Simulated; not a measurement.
Harmonic frequencies (cm⁻¹) at PBE0-D4/def2-TZVP from the program: 46, 55, 58, 70, 75, 80, 84, 89, 102, 106, 145, 265, 306, 389, 411, 586, 588, 902, 905, 918, 924, 1321, 1325, 1436, 1439, 1468, 1469, 3043, 3047, 3144, 3145, 3194, 3198.

Each molecule was computed in one conformer, which needn't be the lowest.

(1) Which molecule is it?
A. `C[Se][Zr]([OH])([OH])[OH]`
B. `C[N](C)[Zr]([F])([SH])[Cl]`
C. `C[Se][Zr]([Cl])([Cl])[Se]C`
D. `C[NH][Zr]([F])([F])[F]`

Answers

(1) C.

Wall times of runs on species here: PBE0-D4/def2-TZVP vibrational analysis (4 runs), 2.4 to 3.6 min each. They ran on 2 to 4 threads of AMD EPYC 7R13 or Arm Neoverse V1, plus one NVIDIA H100 GPU for 3 of the runs. Shared hosts and GPUs; development build.
